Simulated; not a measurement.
`C=CN[SiH3]`. Total charge 0; spin multiplicity 1.

Z-matrix (Å, degrees):
```
Si
N 1 1.728
H 1 1.490 2 113.8
H 1 1.484 2 106.8 3 -119.9
H 1 1.485 2 108.6 3 120.0
C 2 1.382 1 125.6 3 -76.4
H 2 1.009 1 119.2 3 93.7
C 6 1.332 2 126.7 1 170.7
H 6 1.088 2 113.8 1 -10.2
H 8 1.085 6 122.0 2 -1.1
H 8 1.080 6 120.2 2 178.5
```

List the harmonic frequencies (cm⁻¹, unscaled) at PBE0-D4/def2-TZVP. (An estimate is asked.)

Computed: 69, 97, 206, 434, 488, 679, 694, 704, 827, 835, 917, 962, 977, 1003, 1024, 1242, 1340, 1356, 1467, 1717, 2200, 2229, 2242, 3159, 3167, 3268, 3615.

Is this a minimum?

Yes, all 27 modes are real.

Give the ideal-gas thermochemistry at 298.15 K and 1 bar (rigid rotor, harmonic oscillator; point group C1, symmetry number 1).

Zero-point energy 220.8 kJ/mol; H(298) − E = 239.5 kJ/mol; entropy 321.9 J/(mol·K), of which translation 162.4, rotation 104.2, vibration 55.3; G(298) − E = 143.5 kJ/mol. Modes under 100 cm⁻¹ are hindered rotations or soft bends, so the harmonic entropy is rough.

Wall times of runs on this molecule (11 atoms): PBE0-D4/def2-TZVP relaxation, 6 s; PBE0-D4/def2-TZVP vibrational analysis, 86 s. They ran on one NVIDIA H100 GPU, with 2 threads of AMD EPYC 7R13. The hosts and some GPUs were shared, so the times are rough. The program was a development build.
